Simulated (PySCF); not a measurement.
Someone meant to run CCSD/cc-pVDZ (PySCF) on H3P, triplet, at a GFN2-xTB geometry (a higher spin typed on purpose: for a closed-shell molecule this is an excited state).

PySCF was given this input:
```python
from pyscf import gto, scf, cc

mol = gto.Mole()
mol.atom = '''
P    -0.07861749    0.00883529    0.01794305
H     0,12409487    1.50239459    0.00732037
H     1.26645877   -0.14232877   -0.28904672
H    -0.21129129   -1.49259517    0.01258066
'''
mol.basis = 'cc-pvdz'
mol.charge = 0
mol.spin = 2
mol.verbose = 4
mol.build()

mf = scf.UHF(mol)
mf.kernel()

mycc = cc.CCSD(mf)
mycc.kernel()
print('E(CCSD) = %.10f' % mycc.e_tot)
mf.analyze()
```

What the program printed (banner, timings and long lists left out):

```
PySCF version 2.14.0

[INPUT] verbose = 4
[INPUT] num. atoms = 4
[INPUT] num. electrons = 18
[INPUT] charge = 0
[INPUT] spin (= nelec alpha-beta = 2S) = 2
[INPUT] symmetry False subgroup None
[INPUT] Mole.unit = angstrom
[INPUT] Symbol           X                Y                Z      unit          X                Y                Z       unit  Magmom
[...]
nuclear repulsion = 11.2466864541202
number of shells = 14
number of NR pGTOs = 62
number of NR cGTOs = 33
basis = cc-pvdz
ecp = {}

******** <class 'pyscf.scf.uhf.UHF'> ********
method = UHF
initial guess = minao
damping factor = 0
level_shift factor = 0
DIIS = <class 'pyscf.scf.diis.CDIIS'>
diis_start_cycle = 1
diis_space = 8
diis_damp = 0
SCF conv_tol = 1e-09
SCF conv_tol_grad = None
SCF max_cycles = 50
direct_scf = True
direct_scf_tol = 1e-13
number electrons alpha = 10  beta = 8
Set gradient conv threshold to 3.16228e-05
init E= -341.870729619386

cycle= 1 E= -342.345614334911  delta_E= -0.475  |g|= 0.132  |ddm|= 1.03
cycle= 2 E= -342.364942600276  delta_E= -0.0193  |g|= 0.0426  |ddm|= 0.187
cycle= 3 E= -342.367410675202  delta_E= -0.00247  |g|= 0.0121  |ddm|= 0.0759
cycle= 4 E= -342.367643607934  delta_E= -0.000233  |g|= 0.0035  |ddm|= 0.0266
cycle= 5 E= -342.367668094218  delta_E= -2.45e-05  |g|= 0.00126  |ddm|= 0.00851
cycle= 6 E= -342.367672384541  delta_E= -4.29e-06  |g|= 0.000541  |ddm|= 0.00352
cycle= 7 E= -342.367673400546  delta_E= -1.02e-06  |g|= 0.000292  |ddm|= 0.00175
cycle= 8 E= -342.367673782331  delta_E= -3.82e-07  |g|= 0.000119  |ddm|= 0.00148
cycle= 9 E= -342.367673845554  delta_E= -6.32e-08  |g|= 3.98e-05  |ddm|= 0.000722
cycle= 10 E= -342.367673851384  delta_E= -5.83e-09  |g|= 2.22e-05  |ddm|= 0.000154
cycle= 11 E= -342.367673853767  delta_E= -2.38e-09  |g|= 8.36e-06  |ddm|= 0.000127
cycle= 12 E= -342.367673854076  delta_E= -3.09e-10  |g|= 2.15e-06  |ddm|= 5.36e-05
Extra cycle  E= -342.367673854083  delta_E= -7.73e-12  |g|= 1.34e-06  |ddm|= 4.73e-06
converged SCF energy = -342.367673854083  <S^2> = 2.0144375  2S+1 = 3.0096096

******** <class 'pyscf.cc.uccsd.UCCSD'> ********
CC2 = 0
CCSD nocc = (np.int64(10), np.int64(8)), nmo = (33, 33)
max_cycle = 50
direct = 0
conv_tol = 1e-07
conv_tol_normt = 1e-06
diis_space = 6
diis_start_cycle = 0
diis_start_energy_diff = 1e+09
Init t2, MP2 energy = -0.115088479289586
Init E_corr(UCCSD) = -0.115088479291652
cycle = 1  E_corr(UCCSD) = -0.133685446378252  dE = -0.0185969671  norm(t1,t2) = 0.0530629
[...]
E(UCCSD) = -342.508666996657  E_corr = -0.1409931425736962
E(CCSD) = -342.5086669967
[...]
Total Energy =                        -342.367673854083307
Nuclear Repulsion Energy =              11.246686454120191
One-electron Energy =                 -495.581269465099751
Two-electron Energy =                  141.966909156896236
Two-electron Coulomb Energy =          165.589652074022268
DFT Exchange-Correlation Energy =      -23.622742917126033
**** MO energy ****
                             alpha | beta                alpha | beta
[...]
To work with the spin densities directly, `use mulliken_meta_spin()` only printing them here.

 ** Mulliken spin pop alpha/beta on meta-lowdin orthogonal AOs **
 ** Mulliken Spin Density (per AO)  **
spin_pop of  0 P 1s        0.00001
spin_pop of  0 P 2s        0.00093
spin_pop of  0 P 3s        0.04719
spin_pop of  0 P 4s       -0.00052
spin_pop of  0 P 2px       0.00000
spin_pop of  0 P 2py      -0.00000
spin_pop of  0 P 2pz       0.00004
spin_pop of  0 P 3px       0.05754
spin_pop of  0 P 3py       0.01429
spin_pop of  0 P 3pz       0.94974
spin_pop of  0 P 4px      -0.00019
spin_pop of  0 P 4py      -0.00027
spin_pop of  0 P 4pz       0.00054
spin_pop of  0 P 3dxy      0.00024
spin_pop of  0 P 3dyz      0.00026
spin_pop of  0 P 3dz^2     0.00195
spin_pop of  0 P 3dxz      0.00059
spin_pop of  0 P 3dx2-y2    0.00081
spin_pop of  1 H 1s        0.99490
spin_pop of  1 H 2s        0.00510
spin_pop of  1 H 2px       0.00000
spin_pop of  1 H 2py       0.00000
spin_pop of  1 H 2pz       0.00000
spin_pop of  2 H 1s       -0.03074
spin_pop of  2 H 2s       -0.00004
spin_pop of  2 H 2px      -0.00028
spin_pop of  2 H 2py      -0.00001
spin_pop of  2 H 2pz       0.00021
spin_pop of  3 H 1s       -0.04233
spin_pop of  3 H 2s        0.00008
spin_pop of  3 H 2px       0.00003
spin_pop of  3 H 2py      -0.00025
spin_pop of  3 H 2pz       0.00017
 ** Mulliken Spin Density (per atom)  **
spin density of  0 P =      1.07315
spin density of  1 H =      1.00000
spin density of  2 H =     -0.03085
spin density of  3 H =     -0.04230
 ** Mulliken pop alpha/beta on meta-lowdin orthogonal AOs **
 ** Mulliken pop       alpha | beta **
[...]
In total            10.00000 | 8.00000
 ** Mulliken atomic charges   ( Nelec_alpha | Nelec_beta ) **
charge of  0P =      0.04279  (     8.01518      6.94203 )
charge of  1H =      0.00000  (     1.00000      0.00000 )
charge of  2H =     -0.01991  (     0.49453      0.52538 )
charge of  3H =     -0.02289  (     0.49030      0.53259 )
Dipole moment(X, Y, Z, Debye):  0.50023, -0.38837, -0.12198
```

**Question.** Find the mistake and give the fix.

**Answer.** A coordinate of atom 2 has a decimal comma. The run ends without an error, but with the wrong result: -342.50867 Eh against -342.51152 Eh for the correct input (1.79 kcal/mol). Signs: nuclear repulsion 11.25 Eh in place of 16.95 Eh; <S^2> 2.01 in place of 2.03. Mend: use a decimal point.
```diff
 mol.atom = '''
-P    -0.07861749    0.00883529    0.01794305
-H     0,12409487    1.50239459    0.00732037
-H     1.26645877   -0.14232877   -0.28904672
-H    -0.21129129   -1.49259517    0.01258066
+    P    -0.078617    0.008835    0.017943
+    H     0.124095    1.502395    0.007320
+    H     1.266459   -0.142329   -0.289047
+    H    -0.211291   -1.492595    0.012581
 '''
```
